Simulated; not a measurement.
Species: Te XIII. Configuration: [Ar] 3d9 4s2 4p6 4d5 (not the ground configuration).

Method: scalar-relativistic Kohn-Sham, PBE, spin-polarised, spherical densities, finite nucleus; open shells are filled with parallel spins first (spin-orbit coupling, left out, can overturn this in heavy ions); Fermi nuclear charge, rms radius 4.7423 fm; computed with a radial shooting solver on a logarithmic mesh with Libxc functionals.

Energy parts (eV):
total: -183009.921
kinetic: 191846.392
electron-nucleus: -432062.826
Hartree: 61710.193
exchange-correlation: -4503.680

Orbitals (lengths in bohr, moments of r in powers of bohr):
orbital  occ.  eigenvalue (eV)      <r^4>
1s up       1        -31920.06  2.872e-06
1s down     1        -31920.03  2.872e-06
2s up       1        -5146.630  0.0004912
2s down     1        -5142.021  0.0004906
2p up       3        -4650.524  0.0003544
2p down     3        -4647.000  0.0003537
3s up       1        -1239.283    0.02056
3s down     1        -1235.470    0.02053
3p up       3        -1078.359    0.02140
3p down     3        -1074.350    0.02135
3d up       5        -838.6762    0.01821
3d down     4        -833.4733    0.01822
4s up       1        -400.7976     0.4870
4s down     1        -393.1452     0.4910
4p up       3        -347.1822     0.6051
4p down     3        -339.5828     0.6142
4d up       5        -267.1167     0.8655
4d down     0        -259.7118     0.8943

The highest occupied level is 4d up at -267.12 eV. The electron density at the nucleus is 2.351e+05 e/bohr^3 (large components only). The spin density at the nucleus is -8.52 e/bohr^3 (1s -0.70, 2s -12.62, 3s 5.09, 4s -0.30). Spin moment in Bohr magnetons: 6. The density falls to 0.001 e/bohr^3 at r = 1.98 bohr.

The run behind this took 0.24 s of wall time on one thread (processor not recorded).
